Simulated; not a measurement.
Reactions of ClFHNbO2, SMILES `[O]=[Nb]([OH])([F])[Cl]`.

Calculated with an electronic-structure code (gas phase, PBE0-D4/def2-TZVP geometries, no zero-point term in ΔE). CCSD(T)/CBS adds triple-zeta CCSD(T) − MP2 to the extrapolated MP2 energy (def2 sets, frozen cores). Functionals use def2-TZVPP. Elements past krypton have def2 core potentials. For Ga, Nb, Sn outer-core shells are correlated without core-valence functions, which leaves a few kJ/mol of doubt a bond. Scalar relativity is left out up to krypton. Each species was taken in one conformer, which may not be the lowest.

```
                                                                                       reaction  CCSD(T)/CBS(def2) (eV)
      `[O]=[Nb]([OH])([F])[Cl]` + `[Cl][GaH][Cl]` → `[O]=[Nb]([F])([Cl])[Cl]` + `[OH][GaH][Cl]`                    0.37
             `[O]=[Nb]([OH])([F])[Cl]` + `C[SiH2]BO` → `[O]=[Nb]([OH])([OH])[F]` + `C[SiH2]BCl`                       ?
`[O]=[Nb]([OH])([F])[Cl]` + `C[CH](C)[Sn][Cl]` → `[O]=[Nb]([OH])([Cl])[Cl]` + `C[CH](C)[Sn][F]`                    0.41
             `[O]=[Nb]([OH])([F])[Cl]` + `CC(C)(O)F` → `[O]=[Nb]([OH])([OH])[Cl]` + `CC(C)(F)F`                    0.27
`[O]=[Nb]([OH])([F])[Cl]` + `[CH3][Zn][N](C)C` → `[CH3][Nb](=[O])([OH])[F]` + `C[N](C)[Zn][Cl]`                    0.20
```

(1) Fill in the missing values. (Estimate.)

Largest T1 diagnostic: 0.022, for `[O]=[Nb]([OH])([OH])[F]`.

Results:

(1) Computed: `[O]=[Nb]([OH])([F])[Cl]` + `C[SiH2]BO` → `[O]=[Nb]([OH])([OH])[F]` + `C[SiH2]BCl`: +0.67 eV.

Wall times of runs on species here (4 to 14 atoms): PBE0-D4/def2-TZVPP single point (16 runs), 1.4 to 7.5 s each on 2 to 8 threads; CCSD(T)/def2-TZVPP single point (14 runs), 5.5 s to 7.1 min each on 2 to 8 threads, plus one NVIDIA H100 GPU for one of the runs. They ran on various AMD EPYC, Arm Neoverse and Intel Xeon processors (where recorded). Some hosts and some GPUs were shared with other jobs. The program was a development build.
